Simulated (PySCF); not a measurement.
Isomers of C6H4O, mass 92.026 u with the commonest isotopes. Computed with PBE0/pcSseg-1 in PySCF (dipole) on a GFN2-xTB geometry, gas phase. One conformer each, none proved a minimum here; rigid rotors.

Problem. Order these by radius of gyration √(Σ m r²/M), smallest first.
A. `[CH:1]#[C:2][CH2:3][C:4](=[O:5])[C:6]#[CH:7]` with C2–C3–C4–O5 -130°
B. `C#CC#CC(C)=O`
C. `C#CC1=COC=C1`

Solution. C (1.847 Å), A (1.916 Å), B (2.327 Å).

Problem. Order these by rotational constant B, smallest first.
A. `[CH:1]#[C:2][CH2:3][C:4](=[O:5])[C:6]#[CH:7]` with C2–C3–C4–O5 -130°
B. `C#CC#CC(C)=O`
C. `C#Cc1ccoc1`

Solution. B (1123 MHz), C (1937 MHz), A (2333 MHz).

Problem. Order these by rotational constant A, smallest first.
A. `C#CC#CC(C)=O`
B. `[CH:1]#[C:2][CH2:3][C:4](=[O:5])[C:6]#[CH:7]` with C2–C3–C4–O5 -130°
C. `C#CC1=COC=C1`

Solution. B (3741 MHz), C (9513 MHz), A (10148 MHz).

```csv
SMILES,point group,Ia (u·Å²),Ib (u·Å²),Ic (u·Å²),κ,μa (D),μb (D),μc (D)
C#CC#CC(C)=O,Cs,49.80,449.90,496.57,-0.98,2.02,2.65,0.00
C#CCC(=O)C#C,C1,135.11,216.65,323.73,-0.29,1.47,2.09,1.26
C#Cc1ccoc1,Cs,53.12,260.85,313.97,-0.92,0.26,0.36,0.00
```

Timing: 3 timed runs behind this (PBE0/pcSseg-1 NMR shielding; inputs of 11 atoms) needed 11 to 18 s of wall time each, on one thread of Arm Neoverse N1 or Arm Neoverse V2. The hosts were shared with other jobs, which can slow a run.
